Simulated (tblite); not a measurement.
Start geometry of `C#C[P@@H](=O)C1CCC1` from a force field or distance geometry (Å):
```
atom  x, y, z in Å
C1     3.4751   -1.3889   -0.0700
C2     2.5241   -0.7037    0.2866
P3     1.1615    0.2484    0.8422
O4     1.5952    1.6026    1.3630
C5    -0.0298    0.4490   -0.4850
C6    -0.9334   -0.7574   -0.6370
C7    -2.0727    0.0327   -0.0246
C8    -1.2287    1.2788   -0.0203
H9     4.2906   -1.9939   -0.3955
H10    0.4847   -0.4622    1.8823
H11    0.4117    0.8214   -1.4373
H12   -1.1464   -1.0557   -1.6856
H13   -0.6501   -1.6058    0.0319
H14   -2.3372   -0.2614    1.0127
H15   -2.9762    0.0587   -0.6503
H16   -1.5285    2.0612   -0.7380
H17   -1.0469    1.6881    1.0138
```

Task: What comes out of this run: GFN2-xTB geometry optimisation, gas phase (tblite)?

Result: 
```
atom  x, y, z in Å
C1     3.1694   -1.5785   -0.0041
C2     2.3407   -0.7835    0.3490
P3     1.2011    0.4715    0.8648
O4     1.8198    1.7287    1.2818
C5    -0.0122    0.5947   -0.4919
C6    -0.7856   -0.7068   -0.7267
C7    -1.9840   -0.1089    0.0254
C8    -1.2978    1.2651    0.0196
H9     3.8813   -2.2898   -0.3105
H10    0.5014   -0.1862    1.8747
H11    0.4725    1.0573   -1.3557
H12   -0.9879   -0.9006   -1.7781
H13   -0.3383   -1.5969   -0.2839
H14   -2.1126   -0.5211    1.0244
H15   -2.9371   -0.1568   -0.4971
H16   -1.7333    1.9649   -0.6908
H17   -1.2047    1.7591    0.9880
```

The energy falls by 42.2 kJ/mol over 84 L-BFGS steps, the largest force on an atom goes from 3.98 to 0.007 eV/Å, and the atoms move by 0.279 Å rms after alignment. The bond that changes most is P3=O4 (phosphoryl phosphorus to phosphoryl oxygen), which shortens by 0.052 Å. Bonds longer at the end by more than 0.005 Å: 6 of 17; shorter: 11. Among the angles that change most is C2–P3–H10, from 109.2° to 101.5°. Among the dihedrals that turn most is C2–P3–C5–C6, from 81° to 62°. Rotational constants go from 3267, 1203, 956.8 to 2908, 1300, 978.6 MHz. The orientation of the end geometry is arbitrary; only internal coordinates are fixed.

The run took 0.44 s of wall time on one thread of an Arm Neoverse V2, no GPU, on a shared host.

Its GFN2-xTB frequencies are all real (lowest 52 cm⁻¹). One conformer, not necessarily the lowest. 3 starts were optimised and ended at 0.00, 0.03 and 0.55 kcal/mol (GFN2-xTB); the lowest of these is shown.

The numbers are calculated, not measured.
